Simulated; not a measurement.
Cost and result for the atomization energy of `O[Si@@]1([SiH3])N[C@H]1F` (12 atoms, 12 bonds).

Z-matrix (Å, degrees):
```
Si
Si 1 2.327
N 1 1.689 2 121.3
O 1 1.635 2 108.0 3 144.8
C 1 1.853 2 126.2 3 -57.1
H 2 1.486 1 107.9 3 43.5
H 2 1.487 1 110.1 3 -75.6
H 2 1.485 1 110.7 3 163.4
H 3 1.006 1 155.7 2 36.7
H 4 0.962 1 116.3 2 179.0
F 5 1.396 1 119.2 2 -155.5
H 5 1.090 1 129.1 2 -3.0
```

Charge 0, multiplicity 1. Geometry: relaxed with PBE0-D4/def2-TZVP. It is one conformer, not always the lowest. Program: an electronic-structure code. All runs use 2 threads of an AMD EPYC 7R13 on a shared host and a share of an NVIDIA H100 80 GB. Times are those of one run each, without the atoms' runs, and a repeat can differ threefold. Electronic energies, without spin–orbit coupling; frozen cores. CCSD(T)/CBS adds CCSD(T) − MP2 in def2-TZVPP to the MP2 limit, and its time is that of the two runs behind it. T1 = 0.014. B3LYP takes the VWN-RPA correlation (the form of Gaussian; ORCA's B3LYP/G).

CCSD(T)/CBS is a level of theory with its own doubt, some kJ/mol a heavy atom from the limit and from the frozen cores, so smaller differences don't rank the functionals.

```csv
level,functions,wall time
PBE-D4/def2-TZVPP (with forces),292,3.7 s
PBE0-D4/def2-TZVPP,292,3.7 s
r2SCAN-D4/def2-TZVPP (with forces),292,4 s
B2PLYP/def2-TZVPP,292,4.7 s
B3LYP-D4/def2-TZVPP (with forces),292,4.8 s
ωB97X-V/def2-TZVPP,292,6 s
MP2/def2-QZVPP,548,6 s
ωB97M-V/def2-TZVPP (with forces),292,8 s
CCSD(T)/def2-TZVPP,292,9.5 s
CCSD(T)/CBS(def2),–,16 s
```

Problem. What atomization energy does each give, and how far from CCSD(T)/CBS? (Estimate.)

Solution. Computed: 
| level | atomization (kcal/mol) | difference from CCSD(T)/CBS | per bond |
| --- | --- | --- | --- |
| PBE-D4/def2-TZVPP (with forces) | 1034.4 | 21.9 | 1.8 |
| PBE0-D4/def2-TZVPP | 1009.2 | -3.3 | -0.3 |
| r2SCAN-D4/def2-TZVPP (with forces) | 1013.7 | 1.2 | 0.1 |
| B2PLYP/def2-TZVPP | 997.8 | -14.7 | -1.2 |
| B3LYP-D4/def2-TZVPP (with forces) | 1010.3 | -2.2 | -0.2 |
| ωB97X-V/def2-TZVPP | 1019.9 | 7.4 | 0.6 |
| MP2/def2-QZVPP | 1019.7 | 7.2 | 0.6 |
| ωB97M-V/def2-TZVPP (with forces) | 1015.7 | 3.2 | 0.3 |
| CCSD(T)/def2-TZVPP | 978.8 | -33.7 | -2.8 |
| CCSD(T)/CBS(def2) | 1012.5 | 0.0 | 0.0 |

From PBE to PBE0 (25 % exact exchange), in def2-TZVPP and without D4, the atomization energy moves by −24.2 kcal/mol: exact exchange takes away binding that semilocal exchange gives to molecules. The D4 term adds +10.6 kcal/mol with B3LYP and +5.6 kcal/mol with PBE0; it sums over pairs of atoms, weighted by their polarisabilities, and B3LYP, whose exchange is more repulsive, gets the larger term. In def2-TZVPP, CCSD(T) changes the Hartree–Fock value by +284.3 kcal/mol (the triples alone add +17.9 kcal/mol) and MP2 changes it by +304.9 kcal/mol; breaking electron pairs costs correlation energy, which Hartree–Fock lacks.
